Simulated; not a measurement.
The gradient vanishes at this geometry of GeH4.

```xyz
5

Ge     0.0000     0.0000     0.0000
H     -0.6397    -0.7425    -1.1926
H      0.4705    -1.0264     1.0527
H     -1.0407     0.9475     0.6342
H      1.2099     0.8215    -0.4942
```
Charge 0, spin multiplicity 1.

Task: Is this stationary point a minimum or a saddle point for PBE/def2-TZVP, restricted? Give the evidence from the Hessian.

Result: Minimum. Vibrational wavenumbers (cm⁻¹): 787, 787, 787, 893, 893, 2097, 2112, 2112, 2112.
